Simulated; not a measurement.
Reactions of C₃H₆BCl (`CC=CBCl`).

Computed with an electronic-structure code on PBE0-D4/def2-TZVP structures; ΔE is electronic, products minus reactants. CCSD(T)/CBS is the MP2 limit (def2-TZVPP, def2-QZVPP) plus CCSD(T) − MP2 in def2-TZVPP, frozen cores. This one scheme is used for every species. Double bonds are as drawn, so ΔE can hold a change between cis and trans. Functionals use def2-TZVPP. Elements past krypton have def2 core potentials. For Hf outer-core shells are correlated without core-valence functions, which leaves a few kJ/mol of doubt a bond. Scalar relativity is left out up to krypton. Each species was taken in one conformer, which may not be the lowest.

```tsv
reaction	CCSD(T)/CBS(def2) (kJ/mol)
`C/C=C\BCl` + `O[SiH2]S[SiH2]F` → `CO[SiH2]S[SiH2]F` + `C=CBCl`	70
`C/C=C\BCl` + `[OH][Hf]([OH])([Cl])[Cl]` → `C[O][Hf]([OH])([Cl])[Cl]` + `C=CBCl`	?
`C/C=C\BCl` + H–F → `C/C=C\F` + `BCl`	109
`C/C=C\BCl` + `CS[SiH2]S` → `CS[SiH2]BCl` + `C/C=C/S`	?
`C/C=C\BCl` + `OCC(F)(F)F` → `FC(F)(F)COBCl` + `C=CC`	-105
`C/C=C\BCl` + `[AlH3]` → `[AlH2][BH]Cl` + `C=CC`	56
`C/C=C\BCl` + `[CH3][Zn][F]` → `[F][Zn][CH2]BCl` + `C=CC`	-11
`C/C=C\BCl` + CH₃NH₂ → `CNBCl` + `C=CC`	-120
`C/C=C\BCl` + `N=C=O` → `O=C=NBCl` + `C=CC`	-78
`C/C=C\BCl` + `CF` → `C/C=C/CF` + `BCl`	?
```

(1) Fill in the missing values. (An estimate is asked.)

Largest T1 diagnostic: 0.018, for `N=C=O`.

Results:

(1) Computed: `C/C=C\BCl` + `[OH][Hf]([OH])([Cl])[Cl]` → `C[O][Hf]([OH])([Cl])[Cl]` + `C=CBCl`: +54.8 kJ/mol; `C/C=C\BCl` + `CS[SiH2]S` → `CS[SiH2]BCl` + `C/C=C/S`: +155.9 kJ/mol; `C/C=C\BCl` + `CF` → `C/C=C/CF` + `BCl`: +53.7 kJ/mol.

Wall-clock times of runs on species here (2 to 13 atoms): PBE0-D4/def2-TZVPP single point (25 runs), 0.15 to 5.5 s each on 2 to 4 threads, plus one NVIDIA H100 GPU for 3 of the runs; PBE0-D4/def2-TZVP vibrational analysis (18 runs), 1.2 s to 2.7 min each on 2 to 4 threads. They ran on various AMD EPYC, Arm Neoverse and Intel Xeon processors (where recorded). Some hosts and some GPUs were shared with other jobs. The program was a development build.
